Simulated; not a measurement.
The input (input.yaml):

```yaml
crystal:
  periodic: [false, false, false]
  atoms:
    - { symbol: S, position_ang: [-1.59936, -0.43679, -0.48562] }
    - { symbol: Ga, position_ang: [0.47326, -0.02906, 0.19635] }
    - { symbol: Br, position_ang: [1.76504, -1.72423, 1.00485] }
    - { symbol: H, position_ang: [-1.79713, 0.81614, -0.89417] }
    - { symbol: H, position_ang: [-1.98556, -1.74107, -0.253] }
basis:
  gaussian: { orbitals: def2-SVP }
hamiltonian:
  xc: b3lyp
  dispersion: d4
relax:
  f_tol: 0.02
  max_steps: 50
```

Run as:

```bash
$ dft run input.yaml --threads 2 --pin off --max-ram 3072MiB --backend cpu --events-out ev --progress --plain --runs-dir out
```

Hardware: 2 threads of AMD EPYC 9R45 (Zen 5), with other jobs on the host.

Roughly how long does this run take, and how much memory?

28 s, with a peak of 0.23 GiB, for 34 ionic steps.
